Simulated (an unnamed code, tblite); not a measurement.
Cost and result up the ladder for W(NH)2(CH2SiH3)2 (C₂H₁₂N₂Si₂W) (19 atoms). The state is a singlet with charge 0. Geometry: r2SCAN-D4/def2-SVP.

Cartesian coordinates in Å:
```
W 0.112 0.055 0.193
N -0.773 1.139 1.264
H -0.885 1.692 2.111
N 1.701 -0.411 0.795
H 2.456 -0.401 1.478
C 0.408 1.087 -1.633
Si 1.360 2.708 -1.587
H 0.934 0.389 -2.315
H -0.601 1.290 -2.046
H 0.644 3.709 -0.740
H 2.730 2.500 -1.029
H 1.508 3.288 -2.962
C -1.037 -1.714 0.008
Si -1.433 -2.678 1.574
H -1.995 -1.418 -0.466
H -0.490 -2.382 -0.689
H -0.178 -3.090 2.273
H -2.248 -1.843 2.506
H -2.214 -3.920 1.263
```

The unnamed code on 4 threads of Arm Neoverse V1 on a shared host; xTB runs through tblite. Times are rough, summed over both states, and most runs start from the orbitals of an earlier one. PBE0-D4/def2-TZVP serves as the yardstick here, not as an exact answer. The other state is a doublet.

In the def2 sets W takes a core potential; there is no spin–orbit coupling. The xTB rows come from tblite.

Raw xTB energies of ions are shifted by several eV.

```
               level  functions  wall time  vertical IE (eV)  difference from PBE0-D4/def2-TZVP (eV)
            GFN1-xTB         67          -             13.25                                    4.30
            GFN2-xTB         55          -             12.24                                    3.29
    PBE-D4/def2-TZVP        310       16 s              8.56                                   -0.39
   PBE0-D4/def2-TZVP        310       44 s              8.95                                    0.00
r2SCANh-D4/def2-TZVP        310       62 s              8.81                                   -0.14
```

Wall-clock times with 19 atoms in the input: PBE-D4/def2-TZVP single point in the unnamed code (2 runs), 5.5 to 11 s each on 4 threads; PBE0-D4/def2-TZVP single point in the unnamed code (2 runs), 9.5 to 35 s each on 4 threads; r2SCANh-D4/def2-TZVP single point in the unnamed code (2 runs), 15 to 47 s each on 4 threads. They ran on Arm Neoverse V1. Each time covers all that its run computed. The machines were shared, so the times are rough. The unnamed code was a development build.
